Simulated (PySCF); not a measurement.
Static polarisabilities and like-pair C6 coefficients by linear response at CAM-B3LYP/def2-SVPD (PySCF, frozen core in the response, non-relativistic, gas phase), PBE0-D3(BJ)/def2-SVP geometries, one conformer each; atomic units unless stated.

```tsv
label	species	α	C6
P	`F[C@@H]1C[C@H](F)OCO1` (C4H6F2O2)	54.5	1565
Q	`CCOC1=CO[BH2-][O+]=C1` (C5H9BO3)	87.6	3152
R	`C[C@@]1(OC(F)F)CO1` (C4H6F2O2)	56.5	1635
S	`N#CCC(=S)OCF` (C4H4FNOS)	77.0	2426
T	`FC[C@@H]1OC[C@H](F)O1` (C4H6F2O2)	55.0	1583
U	`FPF` (F2HP)	26.9	305.5
```

Q: Estimate the unlike-pair coefficients by the rule C6(AB) = 2·C6(AA)·C6(BB) / [C6(AA)·αB/αA + C6(BB)·αA/αB], and compare with the geometric mean, for PR, PS, PT, PU, QT, QU, RS and TU.

A: 
```json
{"pair": "PR", "combination rule": "1600", "geometric mean": "1600", "ratio": "1.000"}
{"pair": "PS", "combination rule": "1933", "geometric mean": "1949", "ratio": "0.992"}
{"pair": "PT", "combination rule": "1574", "geometric mean": "1574", "ratio": "1.000"}
{"pair": "PU", "combination rule": "687.4", "geometric mean": "691.6", "ratio": "0.994"}
{"pair": "QT", "combination rule": "2217", "geometric mean": "2234", "ratio": "0.993"}
{"pair": "QU", "combination rule": "981.2", "geometric mean": "981.3", "ratio": "1.000"}
{"pair": "RS", "combination rule": "1979", "geometric mean": "1992", "ratio": "0.994"}
{"pair": "TU", "combination rule": "691.5", "geometric mean": "695.4", "ratio": "0.994"}
```

The rule is exact for one-pole polarisabilities and never exceeds the geometric mean; the two meet where both partners have the same effective excitation energy. These unlike-pair values are estimates, not computed integrals.

Time and hardware: 6 timed runs behind this (TDDFT CAM-B3LYP/def2-SVPD; inputs of 4 to 18 atoms) took 3.3 s to 8.6 min of wall time each (median 57 s), on one thread of Arm Neoverse V2 or Intel Xeon at 2.5 GHz (where recorded). Some hosts were shared, so the times are rough.
